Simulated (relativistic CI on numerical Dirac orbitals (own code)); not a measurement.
Radial Dirac CI calculation of Ir⁺.

Command:

```sh
python run_levels.py task.json out
```

Input:

```
atom Ir  Z=77  charge=1  electrons=76
nucleus A=193  rms_radius_fm=5.4032
hamiltonian dirac-coulomb  breit=off  qed=on  c_scale=1
orbitals kli  potential=per-configuration
slater_scale 1
correlation none
mixing on
grid step=0.0125 r_max=129.7
scf mixing=0.4 start=previous max_iterations=150 tolerance=2e-08 node_fill=0.05
configurations
  [Xe] 4f14 5d7 6s
end
```

Output:

```
SCF 1: [Xe] 4f14 5d7 6s
 iter      energy (Ha)   residual   last orbital (Ha)
    1    -17845.339161   6.56e-01     -0.50763
    2    -17846.256037   1.69e-01     -0.52454
    3    -17846.353496   8.10e-02     -0.57552
    4    -17846.405993   4.71e-02     -0.59516
    5    -17846.424189   1.18e-02     -0.60473
    6    -17846.425445   5.48e-03     -0.59771
    7    -17846.425199   1.74e-03     -0.59256
    8    -17846.425257   1.12e-03     -0.59137
    9    -17846.425240   5.65e-04     -0.59044
   10    -17846.425245   4.21e-04     -0.59018
   11    -17846.425242   2.18e-06     -0.58946
   12    -17846.425242   1.02e-06     -0.58946
   13    -17846.425242   4.37e-08     -0.58946
   14    -17846.425242   2.75e-08     -0.58946
   15    -17846.425242   7.36e-09     -0.58946
orbital energies (Ha): 4f5/2 -2.7828  4f7/2 -2.6688  5s -3.9747  5p1/2 -2.7589  5p3/2 -2.2677  5d3/2 -0.6853  5d5/2 -0.6397  6s -0.5895
configuration averages (Ha): Dirac-Coulomb, Breit, QED
  5d7 6s                      -17846.425242    0.000000   13.493663
levels: no., configuration, term, J, E (cm-1), weight
   1 5d7 6s                 5F   5                0.0  0.93
   2 5d7 6s                 5F   4             4889.8  0.93
   3 5d7 6s                 5F   3             8216.0  0.93
   4 5d7 6s                 5F   2            10045.4  0.88
   5 5d7 6s                 5F   1            11146.8  0.85
   6 5d7 6s                 5P   2            14938.9  0.64
   7 5d7 6s                 5P   3            15684.1  0.90
   8 5d7 6s                 3F   4            17383.4  0.59
   9 5d7 6s                 5P   1            18467.3  0.72
  10 5d7 6s                 3G   5            20574.4  0.72
  11 5d7 6s                 3F   3            22931.2  0.56
  12 5d7 6s                 3G   4            23913.0  0.45
  13 5d7 6s                 3F   2            24404.9  0.24
  14 5d7 6s                 3H   6            26082.0  1.00
lowest total energy -17833.064450 Ha
end: converged
```

Against the reference input this run has: Breit term off, start potential previous. The reference run ends at -17813.294831 Ha with Breit and QED terms.

With so few configurations and no correlation, terms lie too far apart (by 10 to 50 % or more near neutrality), their order can be wrong, and levels of other configurations are missing. Terms and fine structure of an open d or f shell near neutrality can be off by tens of per cent either way.
